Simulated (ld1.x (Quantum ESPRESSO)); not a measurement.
# Configuration tests for Tc (Z = 43) (PAW)

| Item | Value |
| --- | --- |
| Element | Tc (Z = 43) |
| Generator | ld1.x (Quantum ESPRESSO) 7.5 |
| Type | PAW |
| Functional | LDA (PZ) |
| Relativity | scalar-relativistic |
| Frozen core | [Kr] |
| Valence charge | 7 |
| Reference configuration | 4d5.5 5s1.5 5p0 |
| Partial waves | 5s (bound): rcut 2.50, rcutus 3.20 bohr; 5s channel at 4 Ry: rcut 2.50, rcutus 3.20 bohr; 5p (bound, empty): rcut 2.70, rcutus 3.65 bohr; 5p channel at 0.25 Ry: rcut 2.70, rcutus 3.65 bohr; 4d (bound): rcut 1.90, rcutus 2.10 bohr; 4d channel at 0.35 Ry: rcut 1.90, rcutus 2.10 bohr |
| Local potential | all-electron potential smoothed inside 1.60 bohr (lloc = -2) |
| Core correction | Bessel-smoothed model core inside 1.05 bohr |
| Augmentation charge | BESSEL, radius 2.10 bohr |

Energies are relative to the spin-unpolarised reference configuration 4d5.5 5s1.5 5p0; without spin polarisation the order of configurations can differ from experiment. Spin-polarised rows fill each open shell by Hund’s rule, majority spin first. Not all tests gave a result: test run stopped at test 9 of 9 (negative rho).

Its overlap operator is not positive definite in a basis up to 400 Ry (lowest eigenvalue s -0.02), so the file is unfit for use: the generalised eigenproblem breaks down once the basis is large enough, and its test numbers describe a broken file.

```tsv
valence configuration	charge	ΔE all-electron (eV)	error AE − PS (meV)
4d5 5s2 5p0	0	0.597	-7.3
4d5 5s1 5p0	+1	9.028	-12
4d5 5s0 5p0	+2	24.231	-27
4d5 5s0 5p1	+1	13.710	-15
4d4 5s2 5p1	0	7.199	-78
4d5 5s0 5p2	0	8.491	-8.6
4d3 5s0 5p0	+4	95.391	-1142
4d5.5 5s1.5 5p0 (spin-polarised)	0	-3.003	-9.7
```

Levels in the configuration 4d5 5s1 5p0:

```csv
level,all-electron (eV),pseudo (eV)
4d,-14.307,-14.364
5s,-11.727,-11.733
```

The ghost test of this file was not conclusive.

The calculation behind this needed 3.2 s on one thread (processor not recorded).
